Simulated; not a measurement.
`[CH3][AlH][C]#N` + `[CH3][GaH][Cl]` → `[CH3][Ga]([Cl])[C]#N` + `[CH3][AlH2]`  (formal exchange of groups at a C–Al bond)

Program: an electronic-structure code. Geometries: PBE0-D4/def2-TZVP. ΔE: electronic, gas phase. CCSD(T)/CBS adds triple-zeta CCSD(T) − MP2 to the extrapolated MP2 energy (def2 sets, frozen cores). This one scheme is used for every species. Functionals use def2-TZVPP. For Ga outer-core shells are correlated without core-valence functions, which leaves a few kJ/mol of doubt a bond. Scalar relativity is left out up to krypton.

```json
{"level": "r2SCANh", "ΔE (kcal/mol)": "9.3"}
{"level": "CCSD/CBS(def2)", "ΔE (kcal/mol)": "8.6"}
```

(1) What does CCSD(T)/CBS give? (Best estimate.)

Largest T1 diagnostic among the species: 0.012.

Answers

(1) Computed: +8.4 kcal/mol. The listed levels differ from it by 0.9, 0.2 kcal/mol.

In def2-TZVPP, CCSD(T) changes the Hartree–Fock value by −0.9 kcal/mol (the triples alone add −0.2 kcal/mol) and MP2 changes it by −0.9 kcal/mol. Leaving LDA and LC-ωPBE aside and taking each functional with its dispersion term where it has one, the values, not all of them listed here, spread over 1.2 kcal/mol, from PBE-QIDH to r2SCAN-D4.

CCSD(T)/CBS has its own doubt, a few kJ/mol and more with outer-core shells, so smaller differences from it don't rank the levels.

Wall-clock times of runs on species here (7 to 8 atoms): PBE0-D4/def2-TZVPP single point (4 runs), 1.2 to 2.5 s each; PBE0-D4/def2-TZVP vibrational analysis (4 runs), 36 s to 1.7 min each. They ran on 2 to 4 threads of AMD EPYC 7R13 (where recorded). Some hosts were shared with other jobs. The program was a development build.
